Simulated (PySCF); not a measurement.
A PySCF script (with the pyscf-properties extension) for the NMR shieldings of SMILES Cl[C@H](C1=CC[C@H]1OC=O)Br, C6H6BrClO2, on a GFN2-xTB geometry:

```python
import basis_set_exchange as bse
import numpy as np
from pyscf import gto, dft
from pyscf.prop import nmr

atoms = """
O     0.935549   -2.342314   -0.678640
C     1.658463   -1.730956    0.051178
O     1.655686   -0.421990    0.237529
C     0.691122    0.312657   -0.505607
C     0.674145    1.828165   -0.187535
C    -0.754039    1.614081    0.237187
C    -0.734498    0.298074    0.015316
C    -1.653995   -0.835489    0.202021
Cl   -1.334664   -1.610050    1.796598
Br   -3.511440   -0.246261    0.111282
H     2.445324   -2.179977    0.677993
H     0.774538    0.052969   -1.565956
H     0.832077    2.486602   -1.038738
H     1.349798    2.095451    0.621233
H    -1.510900    2.298978    0.569862
H    -1.524764   -1.610997   -0.555135
"""
names = dict.fromkeys(["O", "C", "Cl", "Br", "H"], "pcSseg-1")
basis = {el: gto.basis.parse(bse.get_basis(n, elements=[el], fmt="nwchem")) for el, n in names.items()}
mol = gto.M(atom=atoms, basis=basis, charge=0, verbose=0)
mf = dft.RKS(mol, xc="PBE0")
mf.grids.level = 2
mf.grids.alignment = dft.numint.BLKSIZE   # the property module wants whole blocks of grid points
mf.conv_tol = 1e-9
mf.kernel()

calc = nmr.RKS(mf)   # GIAO
C = mf.mo_coeff
Co = C[:, mf.mo_occ > 0]
resp = mf.gen_response(singlet=True, hermi=2)
def vind(x):   # induced exchange potential for any number of trial vectors
    d = np.einsum("pi,xij,qj->xpq", C, 2 * x.reshape(-1, C.shape[1], Co.shape[1]), Co, optimize=True)
    return np.einsum("xpq,pi,qj->xij", resp(d - d.transpose(0, 2, 1)), C, Co, optimize=True).ravel()
mo1, _ = nmr.rhf.solve_mo1(calc, with_cphf=vind)
sigma = calc.kernel(mo1)
for i, s in enumerate(sigma):   # ppm
    print("%2d %-2s %9.2f" % (i, mol.atom_pure_symbol(i), np.trace(s) / 3))
```

Q: Give the expected output.

A: 
```
 0 O    -105.79
 1 C      19.31
 2 O      97.56
 3 C     113.84
 4 C     150.97
 5 C      40.44
 6 C      28.90
 7 C     109.59
 8 Cl    610.11
 9 Br   1910.85
10 H      23.65
11 H      26.25
12 H      28.84
13 H      28.92
14 H      24.79
15 H      25.05
```

These numbers come from an equivalent density-fitted implementation of the same equations, which agrees with the script to about 0.01 ppm for H and up to a few tenths of a ppm for heavy atoms, so last digits may differ.

Relativistic effects, spin–orbit coupling among them, are left out; they matter for Br and for the light atoms bonded to it.

Size and cost of the density-fitted run: 231 basis functions, 63 s wall time on 1 thread of an Arm Neoverse V1, shared host; peak memory 1 GiB.
